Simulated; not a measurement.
Reactions of `C=C[Si](N)(O)[SiH3]`.

Gas-phase electronic energies from the program, PBE0-D4/def2-TZVP geometries. CCSD(T)/CBS is the MP2 limit (def2-TZVPP, def2-QZVPP) plus CCSD(T) − MP2 in def2-TZVPP, frozen cores. This one scheme is used for every species, atoms too. Functionals use def2-TZVPP. Open shells (•) are unrestricted, without spin–orbit coupling. Spin–orbit coupling would lower the free atoms: a little for C, O, Si. Bonds to As are less sure, by a few kJ/mol each and by 10 to 20 or more in all where they break to atoms, as the def2 sets lack core-valence functions. Scalar relativity is left out up to krypton. Each species was taken in one conformer, which may not be the lowest.

```csv
reaction,ωB97M-V (eV),CCSD/CBS(def2) (eV)
`C=C[Si](N)(O)[SiH3]` → 2 C• + 9 H• + N• + O• + 2 Si•,57.49,56.63
`C=C[Si](N)(O)[SiH3]` + H₂O → `C=C[Si](O)(O)[SiH3]` + NH₃,-0.48,-0.46
`C=C[Si](N)(O)[SiH3]` + SiH₄ → `N[Si](O)([SiH3])[SiH3]` + ethylene,0.23,0.19
`C=C[Si](N)(O)[SiH3]` + `CC[AsH]N` → `C=C[Si](N)(N)O` + `CC[AsH][SiH3]`,-1.44,-1.45
`C=C[Si](N)(O)[SiH3]` + NH₃ → `C=C[Si](N)(N)O` + SiH₄,-0.87,-0.84
`C=C[Si](N)(O)[SiH3]` + CH₄ → `C[Si](N)(O)[SiH3]` + ethylene,0.11,0.09
`C=C[Si](N)(O)[SiH3]` + SiH₄ → `C=C[Si](N)([SiH3])[SiH3]` + H₂O,1.17,1.12
`C=C[Si](N)(O)[SiH3]` + CH₃OH → `CO[Si](N)(O)[SiH3]` + ethylene,-1.14,-1.15
```

Task: Give the CCSD(T)/CBS values in the same order. (Estimate.)

Result: Computed: 57.43, -0.45, 0.19, -1.44, -0.81, 0.11, 1.08, -1.13 eV.

Largest T1 diagnostic: 0.013, for `N[Si](O)([SiH3])[SiH3]`.

Wall-clock times of runs on species here (3 to 17 atoms): B97M-V/def2-TZVPP single point (8 runs), 0.55 to 11 s each on 2 to 4 threads, plus one NVIDIA H100 GPU for one of the runs; PBE0-D4/def2-TZVP relaxation (15 runs), 0.8 to 68 s each on 2 to 4 threads, plus one NVIDIA H100 GPU for 7 of the runs. They ran on various AMD EPYC and Arm Neoverse processors (where recorded). Some hosts and some GPUs were shared, and the program was a development build.
